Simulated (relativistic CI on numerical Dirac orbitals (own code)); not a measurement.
# One change at a time: Cm59+

Base calculation: Dirac-Coulomb-Breit CI, KLI orbitals optimised for each configuration, a model potential for QED, unscaled Slater integrals.

CI space (outside the closed core [Ar] 3d10): 4s2 4p6 4d, 4s2 4p6 4f, 4s2 4p5 4d2, 4s2 4p5 4d 4f, 4s 4p6 4d2, 4s 4p6 4d 4f, 4s2 4p6 5s, 4s2 4p6 5p, 4p6 4d3, 4p5 4d4, 4p5 4d3 4f, 4s 4p6 4f2, 4s 4p5 4f3, 4p6 4f3. Double excitations out of closed p, d and f shells are left out; levels of such configurations are missing from the list, as are those of other unlisted configurations, and high levels can miss mixing partners.

Variants: (1) configuration mixing switched off. Shifts of the energy above 4s2 4p6 4d 2D_3/2, in eV, for the lowest level and the first level of each name with at least 55 % of one term (blank where a level changes its place among those of its configuration and J or its character, or is not in the variant):

```
               Level     Base     Δ(1)
   4s2 4p6 4d 2D_3/2    0.000    0.000
   4s2 4p6 4d 2D_5/2   75.536   +0.048
 4s2 4p5 4d2 4D°_1/2  238.172   -2.095
 4s2 4p5 4d2 4G°_9/2  310.844   -1.672
4s2 4p5 4d2 2H°_11/2  317.529   -1.599
 4s2 4p5 4d2 2G°_9/2  329.377   -1.955
 4s2 4p5 4d2 2P°_1/2  356.354   -1.938
  4s2 4p6 4f 2F°_7/2  378.072   +8.799
  4s2 4p6 4f 2F°_5/2  382.954  -18.737
4s2 4p5 4d2 4G°_11/2  385.932   -1.581
4s2 4p5 4d 4f 4G_5/2  582.982   -1.996
4s2 4p5 4d 4f 4D_1/2  597.806   -1.782
```

At this charge energies of transitions that change n are usually good to better than 1 %, and those within a shell (Δn = 0) to a few per cent.

Ionisation energy from the two ground configurations alone: base 3758.08 eV. The NIST ASD value (theoretical) is 3758 eV.

LS names give the leading component of a level, which can be under half, so a name can repeat, a term be missing and a line seem to break the LS rules.

Timing: two timed runs behind this took 1.2 s of wall time each, on one thread of Intel Xeon 6975P-C (Granite Rapids). The hosts were shared, so the times are rough.
